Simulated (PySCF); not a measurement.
C6H5CuO, charge +1, doublet, at the geometry of the source list (the multiplicity is a formal guess). Base run: B3LYP/6-31G in PySCF.

Input for PySCF:
```python
from pyscf import gto, scf, dft

mol = gto.M(
    atom='''
Cu    0.52210000    0.22760000    0.87150000
C    -1.36000000   -0.37300000    0.03070000
C    -0.37400000   -1.32420000   -0.31370000
C     0.61420000   -0.67010000   -1.08020000
C     0.23970000    0.68570000   -1.21030000
C    -0.97990000    0.86930000   -0.52410000
H    -2.27850000   -0.57650000    0.55420000
H    -0.41180000   -2.37850000   -0.09940000
H     1.46170000   -1.13940000   -1.54970000
H     0.75220000    1.42950000   -1.79600000
H    -1.55940000    1.77620000   -0.49780000
O     1.97340000    0.86150000    3.28510000
C     1.40040000    0.61180000    2.32980000
''',
    basis='6-31g',
    charge=1,
    spin=1,
    verbose=4,
)

mf = dft.UKS(mol)
mf.xc = 'b3lyp'
mf.kernel()
```

Variants of this job, named by their change:

| change | ΔE vs base (mEh) | fitting functions | outcome |
|---|---|---|---|
| base | 0.000 | - | converged |
| auxbasis = default (with mf = mf.density_fit()) | - | - | input refused |
| auxbasis = even-tempered beta=2.0 | -4.438 | 849 | converged |
| auxbasis = cc-pvtz-jkfit | - | - | input refused |
| only_dfj = on; auxbasis = def2-universal-jfit | -0.425 | 489 | converged |
| auxbasis = cc-pvtz-ri | - | - | input refused |
| auxbasis = autoaux | -4.581 | 906 | converged |
| auxbasis = def2-tzvp-ri | -8328.8 | 789 | converged |
| auxbasis = even-tempered beta=3.0 | -31.118 | 561 | converged |
| auxbasis = even-tempered beta=1.6 | -3.514 | 1253 | converged |

A fitting set is made for a task (jfit for Coulomb, jkfit for Coulomb and exchange, ri for correlation) and for a family of orbital bases.

Open shells are given as the SCF converged; they aren't shown to be the lowest states, and a large step between rows can be another state.

- auxbasis = default (with mf = mf.density_fit()): ended with `pyscf.lib.exceptions.BasisNotFoundError: Basis set not found for Cu in cc-pvdz-jkfit`
- auxbasis = cc-pvtz-jkfit: ended with `pyscf.lib.exceptions.BasisNotFoundError: Basis set not found for Cu in cc-pvtz-jkfit`
- auxbasis = cc-pvtz-ri: ended with `pyscf.lib.exceptions.BasisNotFoundError: Basis set not found for Cu in cc-pvtz-ri`
